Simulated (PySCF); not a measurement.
The group X on NC-X is varied. Isolated molecules, 0 K electronic values unless said otherwise. One relaxed conformer stands for each flexible species; it need not be the lowest. Strings in code marks are SMILES.

The vertical ionisation energy (Delta-SCF) from two functionals at the same geometries (B3LYP-D3(BJ)/def2-TZVP), both in PySCF: PBE-D3(BJ)/def2-TZVP and B3LYP-D3(BJ)/def2-TZVP. B3LYP has the VWN-RPA correlation part, as in Gaussian. Delta-SCF ions had no search for a lower state. 

```json
[
 {"species": "X = hydroxy (`C(#N)O`)", "B3LYP-D3(BJ)/def2-TZVP (eV)": "11.98"},
 {"species": "X = dimethylamino (`CN(C#N)C`)", "B3LYP-D3(BJ)/def2-TZVP (eV)": "9.28"},
 {"species": "X = methylthio", "B3LYP-D3(BJ)/def2-TZVP (eV)": "9.94"},
 {"species": "X = selanyl", "B3LYP-D3(BJ)/def2-TZVP (eV)": "10.35"}
]
```

What does PBE-D3(BJ)/def2-TZVP give for each?


- X = hydroxy (`C(#N)O`): 11.83
- X = dimethylamino (`CN(C#N)C`): 9.09
- X = methylthio: 9.78
- X = selanyl: 10.19
Over these rows, drawn at random from the members with no instability flagged (it was tested for open shells, ions and some series alone), PBE minus B3LYP-D3(BJ): mean -0.16 eV, from -0.18 eV to -0.15 eV.
